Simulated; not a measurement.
```xyz
10

C     1.307   -0.478   -0.143
B     0.153    0.543    0.000
Cl    0.452    2.278    0.050
C    -1.354    0.129    0.124
F    -1.542   -1.246    0.085
H     1.339   -1.097    0.763
H     1.083   -1.182   -0.952
H     2.288   -0.033   -0.302
H    -1.944    0.579   -0.686
H    -1.782    0.508    1.061
```

Total charge 0; spin multiplicity 1.

Problem. List the r2SCAN/def2-TZVPP orbital energies in eV (the Gaussian-basis code of the program). (Best estimate.)

Solution. The program gave: Occupied: -2753.52, -665.88, -274.76, -272.72, -254.93, -193.45, -193.36, -193.30, -181.67, -31.33, -21.94, -18.69, -18.05, -12.91, -12.51, -12.33, -11.51, -10.45, -9.99, -9.60, -8.98, -8.45, -8.33, -7.35. Lowest empty: -1.67, 0.74, 1.26, 2.05, 2.41, 2.78, 3.20, 3.68.
